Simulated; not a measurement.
`CB([SiH3])Br` + HCl → `CB(Cl)Br` + SiH₄  (cleavage of the B–Si bond)

Computed with an electronic-structure code on PBE0-D4/def2-TZVP structures; ΔE is electronic, products minus reactants. CCSD(T)/CBS is the MP2 limit (def2-TZVPP, def2-QZVPP) plus CCSD(T) − MP2 in def2-TZVPP, frozen cores. This one scheme is used for every species. Functionals use def2-TZVPP. B3LYP here is the variant with VWN-RPA as its local correlation; programs differ in this. For Br outer-core shells are correlated without core-valence functions, which leaves a few kJ/mol of doubt a bond. Scalar relativity is left out up to krypton.

**Question.** Is it downhill or uphill in electronic energy at CCSD(T)/CBS, and by how much? (Estimate.)

**Answer.** The program gave: Downhill: ΔE = -24.9 kcal/mol.

**Question.** What do these levels give: B3LYP-D4, CAM-B3LYP-D4, CAM-B3LYP, CCSD/def2-SVP, HF/def2-TZVPP, MP2/def2-TZVPP? (Best estimate.)

**Answer.** The program gave: B3LYP-D4 -25.5, CAM-B3LYP-D4 -26.1, CAM-B3LYP -26.5, CCSD/def2-SVP -28.7, HF/def2-TZVPP -27.6, MP2/def2-TZVPP -27.5 kcal/mol.

Largest T1 diagnostic among the species: 0.011.

From BLYP to BHLYP (50 % exact exchange), in def2-TZVPP and without D4, ΔE moves by −1.0 kcal/mol. Leaving LDA and LC-ωPBE aside and taking each functional with its dispersion term where it has one, the values, not all of them listed here, spread over 2.6 kcal/mol, from B2PLYP to PBE-D4.

Wall-clock times of runs on species here (2 to 10 atoms): PBE-D4/def2-TZVPP single point (4 runs), 0.25 to 4.1 s each; PBE0-D4/def2-TZVP vibrational analysis (4 runs), 1.5 s to 3.1 min each. They ran on 2 to 4 threads of AMD EPYC 9R45 (where recorded). Some hosts were shared, so the times are rough. The program was a development build.
